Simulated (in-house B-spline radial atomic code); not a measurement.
RPA and G0W0 for Cn⁺, [Rn] 5f14 6d10 7s1, highest spin, as one setting changes: the share of exact exchange in the PBE hybrid start. A dash marks a level of low quasi-particle weight. Computed with an all-electron radial atomic-structure program (B-spline basis): all electrons, scalar-relativistic (spin-free one-electron X2C), finite nucleus, each spin shell either full or empty, empty states to l = 9 with an (l + 1/2)⁻⁴ tail; G0W0 by contour deformation at full frequency.

The configuration is carried over from the isoelectronic series.

Without the two-electron picture change, the correlation of inner shells comes somewhat too large for so heavy an element.

RPA overbinds a lone outer s electron by self-correlation, and G0W0 tends to as well.

```
share of exact exchange in the PBE hybrid start  mean-field level (eV)  G0W0 level (eV)  RPA correlation (Eh)
                                            0.1                -17.506  6d down -22.640               -10.872
                                            0.2                      ?                ?                     ?
                                            0.3                -18.746                -               -10.733
                                            0.4                -19.375  6d down -22.248               -10.669
                                            0.5                -19.957    7s up -22.255               -10.607
                                            0.6                -20.363    7s up -22.301               -10.546
                                            0.7                -20.769    7s up -22.303               -10.487
                                            0.8                -21.173    7s up -22.283               -10.429
                                            0.9                      ?                ?                     ?
                                              1                -21.981    7s up -22.211               -10.317
```

What belongs in the row for 0.9?

mean-field level (eV): -21.577; G0W0 level (eV): 7s up -22.250; RPA correlation (Eh): -10.372.

What belongs in the row for 0.2?

mean-field level (eV): -18.123; G0W0 level (eV): -; RPA correlation (Eh): -10.8.

Time and hardware: 7 timed runs behind this took 27 to 31 s of wall time each (median 28 s), on one thread (processor not recorded).
